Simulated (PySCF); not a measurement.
H3Cl2GaN (SMILES [NH3]->[Ga]([Cl])[Cl]), doublet, geometry from GFN2-xTB (such geometries of metal compounds can be far from the true shape) (the spin is typed, not shown lowest); PySCF with HF/3-21G.

Starting point, a job that works:

Input for PySCF:
```python
from pyscf import gto, scf

mol = gto.M(
    atom='''
Ga
Cl 1 2.187280
Cl 1 2.187211 2 116.907539
N  1 2.467134 3 91.659259 2 -92.870787
H  4 1.017493 1 101.792299 3 62.202804
H  4 1.016077 5 107.901195 1 120.596015
H  4 1.016013 6 108.711712 5 -116.792307
''',
    basis='3-21g',
    spin=1,
    verbose=4,
)

mf = scf.UHF(mol)
mf.kernel()
mf.analyze()
```

It converges to -2884.46739 Eh.

Edit:
```diff
     basis='3-21g',
-    spin=1,
+    spin=2,
 )
```

**Question.** What does the program do after this edit?

**Answer.** spin was given the multiplicity 2S+1, but PySCF reads 2S. The program stops before any SCF cycle: `RuntimeError: Electron number 75 and spin 2 are not consistent`.

Edit:
```diff
-mf = scf.UHF(mol)
+mf = scf.RHF(mol)
 mf.kernel()
```

**Question.** What happens when this is run?

**Answer.** A restricted method was typed for an open shell. The run ends without an error, but with the result of another method (restricted open-shell): -2884.46652 Eh against -2884.46739 Eh for the correct input (0.545 kcal/mol).

Edit:
```diff
 mf = scf.UHF(mol)
+mf.max_cycle = 3
 mf.kernel()
```

**Question.** What does the program do after this edit?

**Answer.** max_cycle is too small for the SCF. The run doesn't converge: `SCF not converged.`.

Edit:
```diff
 mf = scf.UHF(mol)
+mf.max_cycles = 200
+mf.conv_tol = 1e-2
 mf.kernel()
```

**Question.** What does the program do after this edit?

**Answer.** mf.max_cycles is no attribute (max_cycle is), and conv_tol is loose. The run ends without an error, but with the wrong result: -2884.46682 Eh against -2884.46739 Eh for the correct input (0.357 kcal/mol).
